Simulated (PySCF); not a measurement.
Ga(Cl)3(NH3) anion (Cl3GaH3N), SMILES N.[Cl][Ga]([Cl])[Cl] (of its parts, which are bonded in the computed structure), charge -1, multiplicity 2.

Coordinates come from a PBE-D3(BJ)/def2-SVPD optimisation. The multiplicity is an assumed one; no other spin state was optimised. The isomer is the one that the SMILES or the coordinates give; other isomers of the formula were not compared.

All values below come from IEF-PCM-ωB97X/def2-SVPD (PySCF).

The values are the electrostatic part of the solvation free energy, E(continuum) − E(gas) at the gas-phase geometry, in a cavity of scaled van der Waals radii (PySCF's table); cavitation and dispersion terms are not included. A continuum can't describe solvent molecules that bind to the metal.

```tsv
solvent	ε	ΔG(elec) (kcal/mol)
water	78.36	-54.6
cyclohexanone	15.62	-51.3
ethanol	24.85	?
```

Complete the blanks. (An estimate is asked for; the answer gives what the named calculation found.)


- ethanol, ΔG(elec) (kcal/mol): -52.8
